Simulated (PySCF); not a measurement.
One of the candidates below gave these computed data.

All candidates are C6H9NS.

| technique | computed result |
| --- | --- |
| 1H NMR | chemical shifts (computed TMS as zero) by class: 3.70 (3 H), 3.43 (3 H), 2.34 (3 H) ppm [GIAO PBE0/pcSseg-1] |
| 13C NMR | chemical shifts (computed TMS as zero) by class: 186.3 (1 C), 113.6 (1 C), 81.0 (1 C), 42.3 (1 C), 37.8 (1 C), 6.3 (1 C) ppm [GIAO PBE0/pcSseg-1] |
| UV, first state | lowest singlet excitation: 2.92 eV (425 nm, f = 0.000) [TDDFT CAM-B3LYP/def2-SVPD] |
| Polarisability | 110.4 au [CAM-B3LYP/def2-SVPD] |
| NMR, other nuclei | isotropic shieldings of nuclei other than C and H, by class: 106 (1 N), 102 (1 S) ppm [GIAO PBE0/pcSseg-1] |
| Triplet | lowest triplet excitation (Tamm–Dancoff): 2.64 eV [TDA CAM-B3LYP/def2-SVPD] |
| Rotational structure | rotational constants A, B, C: 2.453, 1.115, 0.778 GHz [GFN2-xTB] |

Electronic properties: PySCF, gas phase, density fitting. Levels stand in brackets. The structure is a single GFN2-xTB conformer in the gas phase; no vibrational or solvent corrections. GFN2-xTB frequencies show an imaginary mode (40i cm⁻¹), so this geometry is no minimum at that level. Each NMR value is the plain mean over a class of atoms that symmetry, rotation or inversion makes alike.

**Question.** Which candidate is it?
A. `CC(C)c1cscn1`
B. `C[C@@H](S)[C@@H]1C[C@H]1C#N`
C. `CC#CC(=S)N(C)C`
D. `CC#CCN(C)C=S`
E. `CCCc1ccns1`

**Answer.** C. It is `CC#CC(=S)N(C)C`. Numbering: `[CH3:1][C:2]#[C:3][C:4](=[S:5])[N:6]([CH3:7])[CH3:8]`. Its formula, C6H9NS, gives 3 degrees of unsaturation: 0 rings and 3 π bonds in the structure found. 6 carbons fall into 6 classes; from least to most shielded: thiocarbonyl carbon [C4] (186.3 ppm), alkyne carbon [C2] (113.6 ppm), alkyne carbon [C3] (81.0 ppm), N-methyl carbon [C7] (42.3 ppm), N-methyl carbon [C8] (37.8 ppm), propargylic carbon [C1] (6.3 ppm). Hydrogen classes from least to most shielded: 3 H on an N-methyl carbon, C8 (3.70 ppm, a mean of values up to 3.8 ppm apart in this geometry), 3 H on an N-methyl carbon, C7 (3.43 ppm, a mean of values up to 1.7 ppm apart in this geometry), 3 H on a propargylic carbon, C1 (2.34 ppm). The other shieldings belong to: 106 ppm, nitrogen bound to a thiocarbonyl carbon [N6]; 102 ppm, thiocarbonyl sulfur [S5]. S1 is mainly HOMO→LUMO (weight 0.98); the largest Löwdin shares of the orbital it empties are 0.70 on the thiocarbonyl sulfur, 0.09 on the thiocarbonyl carbon, 0.06 on an alkyne carbon and 0.05 on an alkyne carbon, of the orbital it fills 0.26 on the thiocarbonyl carbon, 0.24 on the thiocarbonyl sulfur, 0.14 on an alkyne carbon and 0.13 on the nitrogen bound to a thiocarbonyl carbon. The optimised geometry has point group Cs and is an asymmetric top.

The others, at the same levels:
- `C[C@@H](S)[C@@H]1C[C@H]1C#N` fails: its computed 13C shifts are 125.7 (1 C), 48.4 (1 C), 36.4 (1 C), 29.7 (1 C), 18.6 (1 C), 7.8 (1 C) ppm, 1H shifts are 1.72 (1 H), 1.64 (3 H), 1.42 (1 H), 1.25 (1 H), 1.06 (1 H), 0.98 (1 H), 0.91 (1 H) ppm and rotational constant A is 3.789 GHz (against 2.453 GHz).
- `CCCc1ccns1` fails: its computed 13C shifts are 181.1 (1 C), 161.3 (1 C), 124.8 (1 C), 32.8 (1 C), 29.9 (1 C), 14.8 (1 C) ppm, 1H shifts are 8.45 (1 H), 7.07 (1 H), 2.99 (2 H), 1.61 (2 H), 0.86 (3 H) ppm and rotational constant A is 3.366 GHz (against 2.453 GHz).
- `CC#CCN(C)C=S` fails: its computed 13C shifts are 194.9 (1 C), 87.5 (1 C), 80.3 (1 C), 41.7 (1 C), 37.7 (1 C), 4.5 (1 C) ppm, 1H shifts are 9.13 (1 H), 5.03 (2 H), 3.29 (3 H), 2.03 (3 H) ppm and rotational constant A is 2.928 GHz (against 2.453 GHz).
- `CC(C)c1cscn1` fails: it has 5 carbon classes against 6; its computed 13C shifts are 167.8 (1 C), 157.3 (1 C), 120.3 (1 C), 36.3 (1 C), 25.5 (2 C) ppm, 1H shifts are 8.35 (1 H), 6.81 (1 H), 2.98 (1 H), 1.45 (6 H) ppm and rotational constant A is 4.066 GHz (against 2.453 GHz).

Each candidate is one conformer, not necessarily the lowest. The conformers computed, where there is a choice (atom-mapped SMILES and torsion angles):
- `[CH3:1][C:2]#[C:3][C:4](=[S:5])[N:6]([CH3:7])[CH3:8]`: C3–C4–N6–C7 0°
- `[CH3:1][C@@H:2]([SH:3])[C@@H:4]1[CH2:5][C@H:6]1[C:7]#[N:8]`: C1–C2–C4–C5 157°, H–S3–C2–C1 62°
- `[CH3:1][CH2:2][CH2:3][c:4]1[cH:5][cH:6][n:7][s:8]1`: C1–C2–C3–C4 -65°, C2–C3–C4–C5 -76°
- `[CH3:1][C:2]#[C:3][CH2:4][N:5]([CH3:6])[CH:7]=[S:8]`: C3–C4–N5–C6 63°, C4–N5–C7–S8 -1°
- `[CH3:1][CH:2]([CH3:3])[c:4]1[cH:5][s:6][cH:7][n:8]1`: C1–C2–C4–C5 -119°

Wall-clock times with 17 atoms in the input: PBE0/pcSseg-1 NMR shielding (5 runs), 28 to 69 s each; TDDFT PBE0/def2-SVPD (4 runs), 40 s to 1.7 min each; TDDFT CAM-B3LYP/def2-SVPD, 94 s. They ran on one thread of various Arm Neoverse processors (where recorded). The times give a sense of scale, and aren't a controlled comparison. Some hosts were shared with other jobs, which can slow a run.
